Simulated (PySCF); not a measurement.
H4Al2F2, singlet, at a GFN2-xTB geometry (such geometries of metal compounds can be far from the true shape). Base run: B3LYP/6-31G, TDA (PySCF).

Here is a job for PySCF.
```python
from pyscf import gto, scf, dft, tdscf

mol = gto.Mole()
mol.atom = '''
    Al    1.401740   -0.005015   -0.012570
    Al   -1.401740    0.005015    0.012570
    F     0.004040    1.171536   -0.016914
    H     2.065590    0.012566    1.363771
    H     2.040658   -0.027258   -1.400593
    F    -0.004040   -1.171536    0.016914
    H    -2.040658    0.027258    1.400593
    H    -2.065590   -0.012566   -1.363771
'''
mol.basis = '6-31g'
mol.charge = 0
mol.spin = 0
mol.verbose = 4
mol.build()

mf = dft.RKS(mol)
mf.xc = 'b3lyp'
mf.kernel()
td = mf.TDA()
td.nstates = 5
td.kernel()
td.analyze()
```

Variants of this job, named by their change:

```tsv
change	first excitation (eV)	oscillator strength of the first	second (eV)	core-seconds (rough)
base	6.85	0.000	7.15	30
response = full linear response	6.85	0.000	7.15	60
basis = 6-31+G*	6.56	0.000	6.73	40
functional = lc_wpbe	…	0.000	…	60
basis = 6-31G*	6.73	0.000	6.93	50
nstates = 15	6.85	0.000	7.15	40
functional = wb97x	7.55	0.000	7.73	60
basis = def2-SVP	6.83	0.000	6.99	40
functional = camb3lyp	…	0.000	…	50
functional = blyp	…	0.000	…	10
```

**Question.** What belongs in the gaps?

**Answer.** 
- functional = lc_wpbe, first excitation (eV): 7.63
- functional = lc_wpbe, second (eV): 7.81
- functional = camb3lyp, first excitation (eV): 7.22
- functional = camb3lyp, second (eV): 7.44
- functional = blyp, first excitation (eV): 6.19
- functional = blyp, second (eV): 6.54

An iterative solver can miss low states, so a row lists the states that it found.
